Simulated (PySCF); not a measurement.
## Steps of a relaxation of [Ra(NH3)2]2+

[Ra(NH3)2]2+ (singlet; a saddle point, relaxed within its symmetry). PySCF 2.14.0, RKS B3LYP, Ra CRENBL with ECP78, N def2-SVP, H def2-SVP; non-relativistic Hamiltonian with scalar-relativistic core potentials where named; density fitting; no spin-orbit coupling. Origin of the start: template. Columns: position (Å) and force (eV/Å). Energies are counted from the last step; some of the 6 steps are shown. Forces carry noise of the integration grid, about 0.01 to 0.03 eV/Å.

Run from Python with OMP_NUM_THREADS=2. Where DIIS fails, smearing, a level shift and second-order steps follow.
It took 18 s on 2 threads of Intel(R) Xeon(R) Platinum 8375C CPU @ 2.90GHz (Ice Lake) (shared host), from the converged density of the start.

```xyz
9
step 0  E = 0.054 eV
Ra    0.0000    0.0000    0.0000     0.00    0.00    0.00
N     0.0000    0.0000    2.8900     0.00    0.00   -0.70
H     0.8133    0.4696    3.2880     0.16    0.09    0.33
H    -0.8133    0.4696    3.2880    -0.16    0.09    0.33
H     0.0000   -0.9392    3.2880     0.00   -0.19    0.33
N     0.0000    0.0000   -2.8900     0.00    0.00    0.70
H     0.8133   -0.4696   -3.2880     0.16   -0.09   -0.33
H    -0.8133   -0.4696   -3.2880    -0.16   -0.09   -0.33
H     0.0000    0.9392   -3.2880     0.00    0.19   -0.33
```

```xyz
9
step 2  E = 0.009 eV
Ra    0.0000    0.0000    0.0000     0.00    0.00    0.00
N     0.0000    0.0000    2.9033     0.00    0.00    0.24
H     0.8054    0.4650    3.3471    -0.03   -0.02   -0.02
H    -0.8054    0.4650    3.3471     0.03   -0.02   -0.02
H     0.0000   -0.9301    3.3471     0.00    0.04   -0.02
N     0.0000    0.0000   -2.9033     0.00    0.00   -0.24
H     0.8054   -0.4650   -3.3471    -0.03    0.02    0.02
H    -0.8054   -0.4650   -3.3471     0.03    0.02    0.02
H     0.0000    0.9301   -3.3471     0.00   -0.04    0.02
```

```xyz
9
step 3  E = 0.005 eV
Ra    0.0000    0.0000    0.0000     0.00    0.00    0.00
N     0.0000    0.0000    2.9141     0.00    0.00    0.21
H     0.8046    0.4646    3.3590    -0.01   -0.01   -0.02
H    -0.8046    0.4646    3.3590     0.01   -0.01   -0.02
H     0.0000   -0.9291    3.3590     0.00    0.02   -0.02
N     0.0000    0.0000   -2.9141     0.00    0.00   -0.21
H     0.8046   -0.4646   -3.3590    -0.01    0.01    0.02
H    -0.8046   -0.4646   -3.3590     0.01    0.01    0.02
H     0.0000    0.9291   -3.3590     0.00   -0.02    0.02
```

Problem. Where does the relaxation end?

Solution. It converges at step 5 in D3d:
```xyz
9
step 5  E = 0
Ra    0.0000    0.0000    0.0000
N     0.0000    0.0000    2.9528
H     0.8054    0.4650    3.3931
H    -0.8054    0.4650    3.3931
H     0.0000   -0.9300    3.3931
N     0.0000    0.0000   -2.9528
H     0.8054   -0.4650   -3.3931
H    -0.8054   -0.4650   -3.3931
H     0.0000    0.9300   -3.3931
```

Problem. How did the contacts change?

Solution. 
| contact | start (Å) | end (Å) |
| --- | --- | --- |
| Ra1–N2 (NH3) | 2.890 | 2.953 |
| Ra1–N6 (NH3) | 2.890 | 2.953 |
